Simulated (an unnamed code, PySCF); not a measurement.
C₂H₈BClOSi (SMILES CB(C)O[SiH2]Cl), singlet, at a GFN2-xTB geometry. Base run: CASSCF(2,3)/STO-3G (PySCF).

Here is a job for PySCF.
```python
from pyscf import gto, scf, mcscf
import numpy

mol = gto.M(
    atom='''
Si    1.19799823    0.09633283   -0.61924881
Cl    2.14028113   -0.01775424    1.14763688
O    -0.34481612   -0.23344557   -0.34423525
B    -1.66327663   -0.06243611   -0.27194409
C    -2.56094042   -1.25075310    0.28205885
C    -2.32047124    1.30777580   -0.74093671
H     1.39615770    1.44167584   -1.15253796
H     1.65082384   -0.96125736   -1.51271438
H    -2.79024172   -1.07422427    1.33212038
H    -3.51378682   -1.32601423   -0.23507545
H    -2.06024292   -2.21354903    0.22333571
H    -1.60664319    2.12755038   -0.75793881
H    -2.70765085    1.19835735   -1.75307823
H    -3.16178818    1.59823258   -0.11758518
''',
    basis='sto-3g',
    verbose=4,
)

mf = scf.RHF(mol)
mf.kernel()
mc = mcscf.CASSCF(mf, 3, 2)
mc.fix_spin_(ss=0.0)
mc.kernel()
occ = numpy.linalg.eigvalsh(mc.fcisolver.make_rdm1(mc.ci, mc.ncas, mc.nelecas))[::-1]
ss = mc.fcisolver.spin_square(mc.ci, mc.ncas, mc.nelecas)[0]
print('natural occupations', occ.round(4), ' <S^2>', round(ss, 4))
```

Programs used: unnamed code, PySCF; a row that names a program was run with it.

The base run was repeated with changes; each row names its change, and settings that it needs were set with it.

```json
[
 {"change": "base", "ΔE vs base (mEh)": "0.000", "natural occupations": "1.99 0.01 0.00", "<S^2> of the state": "0.00"},
 {"change": "active space = 2 electrons, 4 orbitals", "ΔE vs base (mEh)": "1.734", "natural occupations": "1.99 0.01 0.00 0.00", "<S^2> of the state": "0.00"},
 {"change": "conv_tol = 1e-5", "ΔE vs base (mEh)": "12.129", "natural occupations": "2.00 0.00 0.00", "<S^2> of the state": "0.00"},
 {"change": "orbitals = fixed (CASCI)", "ΔE vs base (mEh)": "12.129", "natural occupations": "2.00 0.00 0.00", "<S^2> of the state": "0.00"},
 {"change": "solver = newton", "ΔE vs base (mEh)": "-0.063", "natural occupations": "1.99 0.01 0.00", "<S^2> of the state": "0.00"},
 {"change": "code = unnamed", "ΔE vs base (mEh)": "(withheld)", "natural occupations": "-", "<S^2> of the state": "-"},
 {"change": "active space = 2 electrons, 2 orbitals", "ΔE vs base (mEh)": "2.852", "natural occupations": "1.99 0.01", "<S^2> of the state": "0.00"},
 {"change": "start = MP2 natural orbitals", "ΔE vs base (mEh)": "2.342", "natural occupations": "1.99 0.01 0.00", "<S^2> of the state": "0.00"},
 {"change": "active space = 8 electrons, 9 orbitals", "ΔE vs base (mEh)": "(withheld)", "natural occupations": "(withheld)", "<S^2> of the state": "0.00"},
 {"change": "fix_spin_ = off", "ΔE vs base (mEh)": "2.426", "natural occupations": "1.99 0.01 0.00", "<S^2> of the state": "0.00"},
 {"change": "state_average = 2 states", "ΔE vs base (mEh)": "(withheld)", "natural occupations": "-", "<S^2> of the state": "-"}
]
```

Complete the blanks.


- code = unnamed, ΔE vs base (mEh): -3.574
- active space = 8 electrons, 9 orbitals, ΔE vs base (mEh): -56.068
- active space = 8 electrons, 9 orbitals, natural occupations: 1.99 1.98 1.97 1.97 0.03 0.03 0.02 0.02 0.00
- state_average = 2 states, ΔE vs base (mEh): 23.349

Active orbitals are taken around the Fermi level unless the row says otherwise; CASSCF can end in different local minima, and two programs can end on different orbitals. State-averaged rows give the lowest state.
